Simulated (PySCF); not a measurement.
Computed with delta-SCF UKS SCAN, pcX-2 on the ionised atom, pcseg-1 elsewhere, spin-free X2C in PySCF 2.14.0. Geometries: GFN2-xTB; isolated species, one conformer each. Values against the vacuum level.

Question: Rank by computed C 1s binding energy, lowest first.
A. C2 in `[F:1][CH:2]=[C:3]1[CH2:4][CH2:5]1`
B. C1 in `[CH3:1][O:2][Si@@H:3]([F:4])[CH:5]=[O:6]`
C. C2 in `[F:1][CH2:2][C:3]1=[CH:4][CH2:5]1`
D. C1 in `[CH3:1][C@@H:2]1[CH:3]=[C:4]1[F:5]`
E. C4 in `[F:1][C@H:2]1[CH:3]=[CH:4][CH2:5]1`
F. C2 in `[O:1]=[CH:2][O:3][SiH2:4][CH2:5][F:6]`

Answer: D (290.59 eV), E (290.85 eV), A (292.57 eV), B (292.99 eV), C (293.64 eV), F (295.37 eV).

The highest is bonded to O (double bond), O and H, the lowest to C and 3 H; the range is 4.78 eV.

Question: Order these sites by rising F 1s binding energy.
A. Fluorine in `F[C@H]1C=CC1`
B. Fluorine in `C[C@H]1C(F)=C1`
C. Fluorine in `O=C(O)C[SiH2]F`

Answer: A (692.18 eV), C (692.47 eV), B (693.57 eV).

From the lowest up, the atoms are bonded to: C (692.18); Si (692.47); C (693.57).

Question: Order these sites by rising O 1s binding energy.
A. O6 in `[CH3:1][O:2][Si@@H:3]([F:4])[CH:5]=[O:6]`
B. O3 in `[O:1]=[CH:2][O:3][SiH2:4][CH2:5][F:6]`
C. O3 in `[O:1]=[C:2]([OH:3])[CH2:4][SiH2:5][F:6]`

Answer: A (538.66 eV), B (539.72 eV), C (540.19 eV).

From the lowest up, the atoms are bonded to: C (double bond) (538.66); C and Si (539.72); C and H (540.19).

Cost: 7 timed runs behind this (inputs of 10 to 11 atoms) took 53 to 87 s of wall time each (median 58 s), on one thread of Arm Neoverse N1 (where recorded). Some hosts were shared, so the times are rough.
